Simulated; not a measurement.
Coulomb parameter of the 6d shell of the dubnium ion Db+ in the model configuration [Rn] 5f14 6d3 7s1, as a second difference U = [E(n + 1) + E(n - 1) - 2 E(n)] / (1)^2 with all orbitals relaxed. "Bare": the charge of the atom changes with n. "Screened": the 7s shell takes up the change at fixed total charge, which measures U(6d,6d) + U(7s,7s) - 2 U(6d,7s). All-electron calculation, Dirac Kohn-Sham, BLYP, spin-unpolarised, spherical densities, finite nucleus; open shells are shared between the two j in proportion to 2j + 1; Fermi nuclear charge, rms radius 5.96 fm (estimated from 0.836 A^(1/3) + 0.57 fm). Program: a radial shooting solver on a logarithmic mesh with Libxc functionals. Estimate both.

Answer. U(bare) = 8.111 eV, U(screened by 7s) = 0.276 eV.

Timing: 5 timed runs behind this took 0.26 to 0.37 s of wall time each (median 0.33 s), on one thread (processor not recorded).
